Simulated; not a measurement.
`C=C1[Se][SiH]1[SiH3]` + `N[SiH2][SiH2]Cl` → `[SiH3]N[SiH2][SiH2]Cl` + `C=C1[SiH2][Se]1`  (cleavage of the Si–Si bond)

Calculated with an electronic-structure code (gas phase, PBE0-D4/def2-TZVP geometries, no zero-point term in ΔE). CBS: MP2 limit from def2 TZ/QZ plus the TZ coupled-cluster correction, frozen cores. Functionals use def2-TZVPP. B3LYP here is the variant with VWN-RPA as its local correlation; programs differ in this. For Se outer-core shells are correlated without core-valence functions, which leaves a few kJ/mol of doubt a bond. Scalar relativity is left out up to krypton. Each species was taken in one conformer, which may not be the lowest.

`C=C1[Se][SiH]1[SiH3]`:

Z-matrix (Å, degrees):
```
Si
Si 1 2.329
C 1 1.817 2 119.0
Se 1 2.267 2 116.2 3 -63.3
H 1 1.485 2 117.3 3 152.0
H 2 1.488 1 110.5 3 -96.2
H 2 1.486 1 109.6 3 143.9
H 2 1.484 1 107.9 3 24.0
C 3 1.321 1 152.4 2 76.2
H 9 1.085 3 120.0 1 0.5
H 9 1.085 3 122.7 1 -179.7
```

`N[SiH2][SiH2]Cl`:

```xyz
10

N    -0.076   -0.176    1.728
Si   -0.080    0.884    0.375
Si    0.335   -0.469   -1.490
Cl   -0.885   -2.136   -1.287
H    -0.583   -1.046    1.667
H    -0.091    0.189    2.666
H     1.001    1.891    0.553
H    -1.345    1.643    0.129
H     1.735   -0.960   -1.559
H    -0.011    0.178   -2.782
```

`[SiH3]N[SiH2][SiH2]Cl`:

```xyz
13

Si    0.338   -1.532   -1.240
N     0.269   -1.281    0.468
Si    0.345    0.204    1.343
Si   -0.579    1.958    0.088
Cl   -2.353    1.307   -0.749
H     0.481   -0.189   -1.858
H    -0.887   -2.197   -1.756
H     1.505   -2.370   -1.628
H     0.185   -2.111    1.039
H    -0.437    0.058    2.601
H     1.731    0.603    1.734
H    -0.890    3.112    0.972
H     0.292    2.437   -1.014
```

`C=C1[SiH2][Se]1`:

Cartesian coordinates in Å:
```
C 0.741 -1.271 0.653
C 0.104 -0.156 0.344
Si -0.614 1.029 -0.820
Se -0.653 1.289 1.414
H 0.952 -1.562 1.677
H 1.077 -1.939 -0.133
H 0.271 1.907 -1.618
H -1.879 0.705 -1.516
```

(1) Is it downhill or uphill in electronic energy at CCSD(T)/CBS, and by how much? (Best estimate.)

(2) What do these levels give: B3LYP-D4, PBE, HF/def2-TZVPP, SCS-MP2/def2-TZVPP, HF/CBS(def2), CCSD/CBS(def2)? (Estimate.)

Largest T1 diagnostic among the species: 0.013.

## Answers

(1) The calculation gave: Downhill: ΔE = -10.2 kcal/mol.

(2) Computed: B3LYP-D4 -9.9, PBE -4.8, HF/def2-TZVPP -13.1, SCS-MP2/def2-TZVPP -12.0, HF/CBS(def2) -13.4, CCSD/CBS(def2) -10.7 kcal/mol.

The D4 term adds −1.1 kcal/mol with B3LYP and −0.6 kcal/mol with PBE0; it sums over pairs of atoms, weighted by their polarisabilities, and B3LYP, whose exchange is more repulsive, gets the larger term. In def2-TZVPP, CCSD(T) changes the Hartree–Fock value by +2.8 kcal/mol (the triples alone add +0.5 kcal/mol) and MP2 changes it by +1.7 kcal/mol. From PBE to PBE0 (25 % exact exchange), in def2-TZVPP and without D4, ΔE moves by −1.7 kcal/mol.

Wall times of runs on species here (8 to 13 atoms): PBE0-D4/def2-TZVPP single point (4 runs), 4.9 to 10 s each; B3LYP-D4/def2-TZVPP single point (4 runs), 7.5 to 14 s each; PBE0-D4/def2-TZVP relaxation (4 runs), 46 s to 1.7 min each; PBE0-D4/def2-TZVP vibrational analysis (3 runs), 3.3 to 4 min each; CCSD(T)/def2-TZVPP single point (4 runs), 2.8 to 10 min each. They ran on 2 to 4 threads of various Arm Neoverse and Intel Xeon processors (where recorded). Some hosts were shared with other jobs. The program was a development build.
